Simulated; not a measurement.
Reactions of CH7AsSi2 (`[SiH3][As]1C[SiH2]1`).

Computed with an electronic-structure code on PBE0-D4/def2-TZVP structures; ΔE is electronic, products minus reactants. CCSD(T)/CBS adds triple-zeta CCSD(T) − MP2 to the extrapolated MP2 energy (def2 sets, frozen cores). This one scheme is used for every species. Functionals use def2-TZVPP. Elements past krypton have def2 core potentials. For As, Ge, I, In, Se outer-core shells are correlated without core-valence functions, which leaves a few kJ/mol of doubt a bond. Scalar relativity is left out up to krypton. Each species was taken in one conformer, which may not be the lowest.

| reaction | ωB97M-V (kcal/mol) | r2SCAN-D4 (kcal/mol) |
| --- | --- | --- |
| `[SiH3][As]1C[SiH2]1` + `B1CN1` → `[SiH3]N1BC1` + `C1[SiH2][AsH]1` | -7.3 | -6.9 |
| `[SiH3][As]1C[SiH2]1` + `NC[SeH]` → `NC([SiH3])[SeH]` + `C1[SiH2][AsH]1` | 12.0 | 12.7 |
| `[SiH3][As]1C[SiH2]1` + `N=C(N)O` → `N=C(N)O[SiH3]` + `C1[SiH2][AsH]1` | -9.8 | -8.9 |
| `[SiH3][As]1C[SiH2]1` + `[OH][InH2]` → `[SiH3][O][InH2]` + `C1[SiH2][AsH]1` | -16.0 | -15.0 |
| `[SiH3][As]1C[SiH2]1` + `[CH]1=[CH][GeH2]1` → `[SiH3][C]1=[CH][GeH2]1` + `C1[SiH2][AsH]1` | 3.9 | 3.9 |
| `[SiH3][As]1C[SiH2]1` + HI → `[SiH3]I` + `C1[SiH2][AsH]1` | -10.4 | -10.2 |

(1) Give the CCSD(T)/CBS values in the same order. (Best estimate.)

Largest T1 diagnostic: 0.017, for `[OH][InH2]`.

## Answers

(1) The calculation gave: -7.1, 12.7, -9.3, -15.6, 4.0, -10.5 kcal/mol.

Wall-clock times of runs on species here (2 to 11 atoms): PBE0-D4/def2-TZVPP single point (14 runs), 0.35 to 3.9 s each; B97M-V/def2-TZVPP single point (12 runs), 0.9 to 11 s each; PBE0-D4/def2-TZVP relaxation (14 runs), 2 to 93 s each; PBE0-D4/def2-TZVP vibrational analysis (12 runs), 3.6 s to 2.7 min each. They ran on 2 to 4 threads of various AMD EPYC, Arm Neoverse and Intel Xeon processors (where recorded). Some hosts were shared, and the program was a development build.
